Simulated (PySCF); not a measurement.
Al(H)2(Me)(MeCN) (C3H8AlN), SMILES CC#N.[CH3][AlH2] (of its parts, which are bonded in the computed structure), neutral, multiplicity 1.

Geometry: B3LYP-D3(BJ)/def2-SVP. The structure was generated by enumeration; whether it is a known compound was not checked.

The numbers are results of B3LYP-D3(BJ)/def2-SVP (PySCF), not measurements.

Frequencies are harmonic and unscaled.

Estimate the vibrational spectrum. (The exact figures need the calculation; the answer reports its results.)


| mode | ν (cm⁻¹) | IR (km/mol) | Raman (Å⁴/amu) | depolarisation | moving atoms (share of kinetic energy) |
|---|---|---|---|---|---|
| 1 | 14 | 0.2 | 0.0 | – | H 96 % |
| 2 | 61 | 1.2 | 2.0 | 0.75 | C 51 %, H 26 %, N 19 % |
| 3 | 88 | 0.1 | 0.7 | 0.75 | H 48 %, N 32 %, C 17 % |
| 4 | 125 | 0.0 | 0.3 | 0.75 | H 74 %, N 14 % |
| 5 | 189 | 2.8 | 0.9 | 0.63 | C 37 %, N 31 %, H 21 %, Al 11 % |
| 6 | 296 | 10.8 | 9.9 | 0.37 | Al 54 %, C 27 %, N 11 %, H 9 % |
| 7 | 385 | 12.7 | 1.8 | 0.75 | H 51 %, C 37 %, N 9 % |
| 8 | 404 | 14.5 | 6.7 | 0.75 | H 76 %, C 15 % |
| 9 | 412 | 2.9 | 2.5 | 0.56 | C 48 %, N 30 %, H 22 % |
| 10 | 534 | 20.3 | 3.0 | 0.75 | H 74 %, N 18 % |
| 11 | 574 | 18.3 | 7.1 | 0.53 | H 64 %, C 28 % |
| 12 | 623 | 56.8 | 15.6 | 0.11 | H 40 %, C 33 %, Al 26 % |
| 13 | 742 | 86.3 | 6.1 | 0.75 | H 75 %, C 18 % |
| 14 | 745 | 465.9 | 16.4 | 0.57 | H 82 %, Al 9 %, C 9 % |
| 15 | 785 | 251.0 | 19.7 | 0.75 | H 93 % |
| 16 | 969 | 1.4 | 26.3 | 0.23 | C 54 %, N 29 %, H 17 % |
| 17 | 1038 | 5.8 | 1.0 | 0.75 | H 66 %, C 34 % |
| 18 | 1038 | 5.8 | 1.4 | 0.74 | H 66 %, C 34 % |
| 19 | 1209 | 12.8 | 15.2 | 0.19 | H 80 %, C 20 % |
| 20 | 1384 | 1.2 | 40.1 | 0.46 | H 78 %, C 22 % |
| 21 | 1433 | 14.4 | 12.9 | 0.75 | H 97 % |
| 22 | 1433 | 13.8 | 15.6 | 0.75 | H 97 % |
| 23 | 1435 | 0.8 | 8.0 | 0.75 | H 95 % |
| 24 | 1436 | 0.2 | 18.4 | 0.75 | H 95 % |
| 25 | 1847 | 324.1 | 72.6 | 0.75 | H 95 % |
| 26 | 1865 | 166.4 | 214.3 | 0.06 | H 98 % |
| 27 | 2429 | 27.3 | 562.1 | 0.29 | C 60 %, N 39 % |
| 28 | 3003 | 15.5 | 123.8 | 0.00 | H 97 % |
| 29 | 3048 | 0.4 | 251.0 | 0.04 | H 97 % |
| 30 | 3083 | 20.0 | 140.6 | 0.72 | H 91 %, C 9 % |
| 31 | 3089 | 24.8 | 82.7 | 0.75 | H 91 %, C 9 % |
| 32 | 3145 | 2.5 | 85.9 | 0.75 | H 90 %, C 10 % |
| 33 | 3145 | 2.4 | 79.4 | 0.75 | H 90 %, C 10 % |
